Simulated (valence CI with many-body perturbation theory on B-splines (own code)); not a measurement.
**Th⁶⁺: fill in the table**

Calculated by relativistic CI+MBPT: six valence electrons over a frozen Dirac-Fock core [Xe] 4f14 5d10, a basis of 9 s, 9 p, 8 d, 6 f, 3 g, 1 h functions for each j, with the one-electron correlation potential Σ1, the two-electron term Σ2, the three-electron term Σ3, Breit, model QED; selected CI, second order for the rest, scaled by the run's own slope (own B-spline code, finite nucleus).

With an open or low-lying f shell, different configurations can be misplaced against each other by up to about 5,000 cm⁻¹. No measured levels were compared; by estimate levels hold to about 250 cm⁻¹ or 0.2 % of their energy and the worst to 1 %, as in measured heavy ions of charge 2 to 7; those with d or f electrons hold less well. Among the levels kept, up to 690 cm⁻¹ of a level comes from second order outside the variational space, and about a tenth of that is noise between levels of different J, which matters for small intervals.

```
                             Level  E (cm⁻¹)
        (6s^2 6p1/2^2 6p3/2^2) J=2       0.0
        (6s^2 6p1/2^2 6p3/2^2) J=0     15409
          (6s^2 6p1/2 6p3/2^3) J=1     70284
          (6s^2 6p1/2 6p3/2^3) J=2     77325
    (5f5/2 6s^2 6p1/2^2 6p3/2) J=3    122150
    (5f5/2 6s^2 6p1/2^2 6p3/2) J=4    126510
    (5f5/2 6s^2 6p1/2^2 6p3/2) J=2    128470
    (5f5/2 6s^2 6p1/2^2 6p3/2) J=1    130320
    (5f7/2 6s^2 6p1/2^2 6p3/2) J=5         ?
    (5f7/2 6s^2 6p1/2^2 6p3/2) J=3         ?
    (5f7/2 6s^2 6p1/2^2 6p3/2) J=4    140570
    (5f7/2 6s^2 6p1/2^2 6p3/2) J=2    146090
                (6s^2 6p3/2^4) J=0         ?
(5f5/2 6s^2 6p1/2 6p3/2^2) J=3 [a]         ?
(5f5/2 6s^2 6p1/2 6p3/2^2) J=2 [a]    186610
    (6s^2 6p1/2^2 6p3/2 6d3/2) J=2    189010
(5f5/2 6s^2 6p1/2 6p3/2^2) J=1 [a]         ?
(5f5/2 6s^2 6p1/2 6p3/2^2) J=4 [a]         ?
    (6s^2 6p1/2^2 6p3/2 6d3/2) J=1    191900
    (5f7/2 6s^2 6p1/2 6p3/2^2) J=4    192820
```

Levels are named by their leading jj configuration (3d3/2^4 stands for four electrons in 3d with j = 3/2), which in mixed levels can hold well under half, so a name can repeat and another be missing. Letters in brackets count levels of one name in rising energy.

Problem. The levels stand in rising order. What does the calculation give for the missing energies?

Solution. (5f7/2 6s^2 6p1/2^2 6p3/2) J=5 132860; (5f7/2 6s^2 6p1/2^2 6p3/2) J=3 133280; (6s^2 6p3/2^4) J=0 155750; (5f5/2 6s^2 6p1/2 6p3/2^2) J=3 [a] 186270; (5f5/2 6s^2 6p1/2 6p3/2^2) J=1 [a] 189900; (5f5/2 6s^2 6p1/2 6p3/2^2) J=4 [a] 190010.

Time and hardware: the run behind this needed 35 min (wall time) on one thread of Intel Xeon at 2.3 GHz. The host was shared with other jobs.
